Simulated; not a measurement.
Basis sets compared for SiHMe2Cl (C2H7ClSi). Total charge 0; singlet. Geometry r2SCAN-D4/def2-SVP. The program on 4 threads of Arm Neoverse V2 on a shared host; times are rough, and most runs start from earlier orbitals.

```csv
atom,x (Å),y (Å),z (Å)
Si1,-0.268,-0.589,0.235
H2,-1.655,-1.027,0.566
C3,0.256,0.826,1.334
H4,0.220,0.538,2.396
H5,-0.410,1.693,1.191
H6,1.286,1.141,1.100
C7,-0.126,-0.160,-1.577
H8,-0.405,-1.016,-2.212
H9,0.907,0.129,-1.829
H10,-0.790,0.684,-1.827
Cl11,0.984,-2.219,0.622
```

Binding counts from free atoms (Si triplet, H doublet, C triplet, Cl doublet) in the same basis, without a counterpoise term.

| level | functions | energy (Eh) | HOMO (eV) | LUMO (eV) | binding per atom (eV) | wall time |
| --- | --- | --- | --- | --- | --- | --- |
| HF/STO-3G | 35 | -819.1685 | -9.74 | 9.51 | 3.70 | 0.1 s |
| HF/6-31G | 58 | -828.1811 | -11.68 | 4.09 | 2.64 | 0.2 s |
| HF/def2-TZVP | 178 | -828.3764 | -11.72 | 3.55 | 2.88 | 0.75 s |
| PBE-D4/def2-SVP | 99 | -829.4396 | -6.96 | 0.31 | 3.77 | 0.65 s |
| PBE-D4/def2-TZVP (with forces) | 178 | -829.7954 | -7.17 | -0.04 | 3.77 | 1.4 s |
| r2SCAN-D4/def2-TZVP | 178 | -830.1421 | -7.50 | 0.39 | 3.76 | 2.4 s |
| PBE0-D4/def2-SVP | 99 | -829.5307 | -8.38 | 1.23 | 3.75 | 0.75 s |
| PBE0-D4/def2-TZVP | 178 | -829.8802 | -8.51 | 0.88 | 3.75 | 1.6 s |

**Question.** Estimate the rows for PBE-D4/def2-TZVPD, r2SCAN-D4/def2-TZVPD, PBE0-D4/def2-TZVPD.

**Answer.** 
| level | functions | energy (Eh) | HOMO (eV) | LUMO (eV) | binding per atom (eV) | wall time |
| --- | --- | --- | --- | --- | --- | --- |
| PBE-D4/def2-TZVPD | 226 | -829.7968 | -7.21 | -0.43 | 3.77 | 1.8 s |
| r2SCAN-D4/def2-TZVPD | 226 | -830.1431 | -7.52 | 0.18 | 3.76 | 3.4 s |
| PBE0-D4/def2-TZVPD | 226 | -829.8813 | -8.55 | 0.18 | 3.75 | 2.4 s |
